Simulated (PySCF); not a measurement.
Two-component Hartree-Fock for Fm⁶⁹⁺ (fermium, charge +69)

Start: [Ar] 3d10 4s2 4p1; 4p1/2 filled at m_j = +1/2. Calculated with PySCF 2.14 in an uncontracted even-tempered set (15 s from 14 bohr⁻², ratio 2.8; 14 p from 18 bohr⁻², ratio 2.8; 8 d from 32 bohr⁻², ratio 2.8; 4 f from 72 bohr⁻², ratio 3): generalised Hartree-Fock with the X2C-1e Hamiltonian and a Gaussian nucleus; one run each with spin-orbit coupling (SO) switched off, then screened by Boettger's factors.

| spinor shell | electrons | ε, spin-free (eV) | ε, screened SO (eV) | weight of nominal j (screened SO) | rms radius, screened SO (bohr) |
| --- | --- | --- | --- | --- | --- |
| 1s1/2 | 2 | -147555.6 | -147415.4 | 1.000 | 0.0134 |
| 2s1/2 | 2 | -32367.8 | -32321.5 | 1.000 | 0.0542 |
| 2p1/2 | 2 | -27004.7 | -31411.1 | 1.000 | 0.0450 |
| 2p3/2 | 4 | -27004.7 | -25542.8 | 1.000 | 0.0556 |
| 3s1/2 | 2 | -11605.9 | -11589.4 | 1.000 | 0.137 |
| 3p1/2 | 2 | -10108.0 | -11191.8 | 1.000 | 0.129 |
| 3d3/2 | 4 | -8986.0 | -9150.8 | 1.000 | 0.127 |
| 3d5/2 | 6 | -8986.0 | -8865.3 | 1.000 | 0.132 |
| 4s1/2 | 2 | -5647.8 | -5642.9 | 1.000 | 0.284 |
| 4p1/2 | 1 | -5134.0 | -5501.0 | 1.000 | 0.273 |

Q: Where does 3p3/2 lie, and what is the 3p spin-orbit splitting (screened SO)?

A: At -9732.0 eV, 1459.8 eV above 3p1/2.

```
   quantity     spin-free   screened SO
E (hartree)  -30290.13873  -30449.99451
        M_J           1/2           1/2
       ⟨J²⟩         1.149         0.750
       ⟨L²⟩         2.001         2.208
       ⟨S²⟩         0.750         0.957
```

Each row is a mean over spinors that exchange with the open shell spreads, by up to 11.889 eV (3p1/2).

Breit and QED terms are absent; they matter most for the inner s and p1/2 levels.

Densities and radii are taken from the X2C orbitals without a picture-change correction, which distorts them close to the nucleus.

Without spin-orbit coupling the j labels of p, d and f shells carry no meaning; the spin-free column gives the mean over the occupied spinors of each nl shell, and its ⟨J²⟩ belongs to a mixture of degenerate components.
